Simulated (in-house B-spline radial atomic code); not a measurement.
## Ionising Pu with different functionals

Computed with a B-spline radial code for spherical atoms: four-component Dirac-Coulomb Hamiltonian, Fermi nucleus of rms radius 5.8948 fm, spin-restricted, spherical fractional occupations for the functionals, and exact exchange of hybrids averaged over the configuration. The ionisation energy is the difference of two self-consistent energies, [Rn] 5f6 7s2 → [Rn] 5f6 7s1, without Breit or QED terms; ε is the level of the shell that loses the electron (mean over j).

```tsv
method	rung	ΔSCF (eV)	-ε(7s) (eV)
B97-1	global hybrid	6.10	4.19
B3LYP	global hybrid	?	?
PBE0	global hybrid	?	?
HSE06	range-separated hybrid	6.16	4.05
```

(1) What does PBE0 give?

(2) What does B3LYP give?

(3) Among the functionals, which spreads more, the ΔSCF values or the orbital energies?

(4) How do they compare with the NIST value?

Answers

(1) ΔSCF 6.11 eV, and -ε(7s) = 4.35 eV.

(2) ΔSCF 6.26 eV, and -ε(7s) = 4.28 eV.

(3) The orbital energies: ΔSCF values span about 0.15 eV and the orbital energies 0.30 eV.

(4) NIST lists 6.026 eV (measured, ground level to ground level). Errors run from +0.08 to +0.23 eV; B97-1 is closest (+0.08 eV), but part of that can be cancellation, since the calculations leave out Breit-QED terms, spin polarisation, the choice among j levels, multiplet and fine-structure energies.

Time and hardware: 4 timed runs behind this took 2.8 to 9.2 s of wall time each, on one thread (processor not recorded).
